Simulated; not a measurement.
Trial structure: TiCl3 (intended: SMILES [Cl][Ti]([Cl])[Cl]), every atom displaced at random, sigma 0.10 A.

```xyz
4

Ti     0.1080    -0.1716     0.0787
Cl     1.9455    -0.1476    -0.4126
Cl    -0.6637    -0.9213     1.5719
Cl    -1.3898     1.2405    -1.2381
```
Charge 0, spin multiplicity 2.

Method: PBE0/def2-TZVP, unrestricted as run.

After 5 energy evaluations the energy has fallen by 71.1 kcal/mol and the intended bonds are there. The end point (D3h): minimum.

Final geometry:
Distances (Å): Ti1–Cl2 2.190, Ti1–Cl3 2.190, Ti1–Cl4 2.190; angles (°): Cl2–Ti1–Cl3 120.0, Cl2–Ti1–Cl4 120.0, Cl3–Ti1–Cl4 120.0.

At the end point <S²> = 0.76. The multiplicity was held at 2; other spin states were not compared, and one may lie lower. Bonds are judged by distance (1.2 times the sum of covalent radii, 1.32 for bridging hydrogen, 1.5 where pieces are held stiffly; atoms across a flat four-ring of two O, N, S or halogen bridges, and doubly bridged s-block atoms, are not joined).
